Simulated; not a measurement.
Species: At LXXIII. Configuration: [Ne] 3s2 3p1. All-electron calculation, scalar-relativistic Kohn-Sham, r2SCAN, spin-polarised, spherical densities, finite nucleus; open shells are filled with parallel spins first (spin-orbit coupling, left out, can overturn this in heavy ions); meta-GGA in the generalised Kohn-Sham scheme; Fermi nuclear charge, rms radius 5.5391 fm. Program: a radial shooting solver on a logarithmic mesh with Libxc functionals.

Unscreened Slater integrals over Kohn-Sham orbitals (hartree). They are taken over the spin-up orbitals. Empty in this configuration: 3d.

\begin{tabular}{lr}
integral & value \\ \hline
F0(3p,3p) & 5.8863 \\
F2(3p,3p) & 2.9301 \\
F0(3p,3s) & 5.8571 \\
G1(3p,3s) & 3.7964 \\
F0(3p,2p) & 7.7830 \\
F2(3p,2p) & 2.0386 \\
G0(3p,2p) & 0.82328 \\
G2(3p,2p) & 0.91404 \\
F0(3p,2s) & 7.6042 \\
G1(3p,2s) & 0.65180 \\
F0(3p,3d) & 6.1702 \\
F2(3p,3d) & 2.9502 \\
G1(3p,3d) & 3.0606 \\
G3(3p,3d) & 2.0792 \\
F0(3s,3s) & 5.8438 \\
F0(3s,2p) & 7.6225 \\
G1(3s,2p) & 0.81596 \\
F0(3s,2s) & 7.5109 \\
G0(3s,2s) & 0.66362 \\
F0(3s,3d) & 6.1504 \\
G2(3s,3d) & 2.4315 \\
F0(2p,2p) & 15.736 \\
F2(2p,2p) & 7.4218 \\
F0(2p,2s) & 14.821 \\
G1(2p,2s) & 8.5628 \\
F0(2p,3d) & 8.3896 \\
F2(2p,3d) & 2.6358 \\
G1(2p,3d) & 2.5337 \\
G3(2p,3d) & 1.4620 \\
F0(2s,2s) & 14.262 \\
F0(2s,3d) & 8.3204 \\
G2(2s,3d) & 2.1904 \\
F0(3d,3d) & 6.6793 \\
F2(3d,3d) & 3.4798 \\
F4(3d,3d) & 2.2582 \\
\end{tabular}

Derived for the open shells (J is the average intra-shell exchange parameter used in DFT+U). 3p: J = F2/5 = 0.5860 hartree.

Timing: the calculation behind this took 0.09 s of wall time on one thread (processor not recorded).
